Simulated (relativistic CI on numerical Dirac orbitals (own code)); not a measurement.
**Calculated levels, Np XLII**

Computed by Dirac-Coulomb-Breit CI, orbitals from a KLI potential per configuration, QED by a radiative potential, unscaled Slater integrals (own radial code, finite nucleus).

Configurations in the expansion (outside the closed core [Ar] 3d10 4p6 4d10): 4s²4f⁶, 4s²4f⁵5s, 4s²4f⁵5p, 4s4f⁷, 4s²4f⁵6s. Levels of other configurations are missing.

The lowest level is 4s²4f⁶ ⁵D0, with 42 % of that term; Hund's rules for 4s²4f⁶ give ⁷F with J = 0, of which the calculation keeps J, while another term leads.

```
No.  Configuration  Term   J   E (eV)   %  Next component (%)  Landé g
  1         4s²4f⁶    ⁵D   0   0.0000  42               39 ³P         
  2         4s²4f⁶    ⁵D   1   9.9687  51               33 ⁷F    1.494
  3         4s²4f⁶    ⁷F   2  15.8057  43               30 ⁵D    1.358
  4         4s²4f⁶    ³H   6  17.9028  20               17 ³K    1.072
  5         4s²4f⁶    ⁷F   3  18.9392  38               13 ⁵D    1.278
  6         4s²4f⁶    ⁷F   4  21.0083  31               17 ⁵G    1.242
  7         4s²4f⁶    ⁵G   5  21.7067  22               21 ⁷F    1.203
  8         4s²4f⁶    ⁷F   0  23.0465  60               25 ³P         
  9         4s²4f⁶    ³F   2  26.2861  25               16 ⁷F    1.065
 10         4s²4f⁶    ⁵G   6  26.9959  24               23 ⁷F    1.106
 11         4s²4f⁶    ⁷F   3  28.2018  30               25 ³G    1.063
 12         4s²4f⁶    ⁷F   1  28.7550  38               22 ³P    1.251
 13         4s²4f⁶    ⁷F   4  30.0385  32               24 ³H    1.070
 14         4s²4f⁶    ⁵L   7  30.3518  34               27 ³K    1.027
 15         4s²4f⁶    ⁷F   5  30.6362  31               23 ³I    1.069
 16         4s²4f⁶    ⁵D   2  32.3015  35               20 ⁵F    1.147
 17         4s²4f⁶    ³M  10  32.5635  34               20 ¹N    1.049
 18         4s²4f⁶    ³H   5  32.8543  19               16 ⁵H    1.055
 19         4s²4f⁶    ⁵L   8  33.2585  26               22 ³K    1.035
 20         4s²4f⁶    ³F   3  33.9146  21               18 ⁵G    1.062
 21         4s²4f⁶    ⁵H   4  34.1330  26               17 ⁵G    1.036
 22         4s²4f⁶    ⁵G   2  34.8241  31               18 ³P    1.110
 23         4s²4f⁶    ⁵H   6  34.9164  16               13 ⁵L    1.079
 24         4s²4f⁶    ⁵L   9  35.2141  28               28 ³M    1.056
 25         4s²4f⁶    ³G   4  36.1189  21               19 ⁵H    1.018
 26         4s²4f⁶    ⁵G   3  36.5926  20               16 ⁵H    1.080
 27         4s²4f⁶    ³H   5  36.6847  24               22 ⁵I    1.063
 28         4s²4f⁶    ³H   6  37.0377  21               20 ⁵K    1.056
 29         4s²4f⁶    ³K   7  37.3312  20               19 ⁵I    1.053
 30         4s²4f⁶    ⁵I   6  38.0692  21               17 ³I    1.058
```

Energies count from the lowest computed level.

The mean weight of the leading LS term, summed over parents, in these 30 levels is 29 %, and that of the leading jj configuration (from the same eigenvectors) 78 %, so the LS labels are nominal.

At this charge energies of transitions that change n are usually good to better than 1 %, and those within a shell (Δn = 0) to a few per cent.

LS names give the leading component of a level, which can be under half, so a name can repeat, a term be missing and a line seem to break the LS rules.

Cost: the run behind this took 1.3 s of wall time on one thread (processor not recorded).
